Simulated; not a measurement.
Values are calculated unless marked as measured or tabulated.
Problem. The mean radii <r> (bohr) of the occupied orbitals of an atom or ion are listed with their occupations. Code: a radial shooting solver on a logarithmic mesh with Libxc functionals. Model: scalar-relativistic Kohn-Sham, PBEsol, spin-unpolarised, spherical densities, point nucleus.

orbital  occ.      <r>
1s          2  0.01364
2s          2  0.05728
2p          6  0.05341
3s          2   0.1478
3p          6   0.1521
3d         10   0.1384
4s          2   0.3202
4p          6   0.3450
4d         10   0.3581
4f         14   0.3546
5s          2   0.6663
5p          6   0.7503
5d         10   0.8797
6s          2    1.441
6p          6    1.727
5f          2    1.325

Name the element and its charge.

Solution. Z = 92, uranium, charge +4: U4+ in [Rn] 5f2. The 1s radius gives Z: for a bare nucleus <r> = (2 gamma + 1)/(2Z) with gamma = sqrt(1 - (Z/c)^2), 0.01349 bohr for Z = 92, and screening makes it slightly larger (0.01364 here). The occupations add up to 88, and the charge is Z minus that.

Run time: the run behind this needed 0.2 s (wall time) on one thread (processor not recorded).
